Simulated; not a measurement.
Q: Charge is removed step by step from the 5p (averaged over the sub-levels emptied) level of Yb, starting from [Xe] 4f14 6s2. Code: a radial shooting solver on a logarithmic mesh with Libxc functionals. Model: Dirac Kohn-Sham, PBEsol, spin-unpolarised, spherical densities, point nucleus. At the starting occupation the eigenvalue is -27.776 eV. Estimate the energy to remove one whole electron from this level, the eigenvalue at the end, and how far E(n) bends from a straight line.

A: Delta-SCF 33.386 eV; final eigenvalue -39.313 eV; the deviation from the straight line is -1.446 eV at 0.5 electron removed, the largest on the grid computed. Slater's transition state (half an electron removed) gives 33.309 eV. Integrating minus the eigenvalue over the occupation (Janak's theorem) gives 33.386 eV. The mean slope of the eigenvalue, de/dn, is 11.5 eV per electron.

Timing: 11 timed runs behind this needed 0.17 to 0.27 s of wall time each (median 0.18 s), on one thread (processor not recorded).
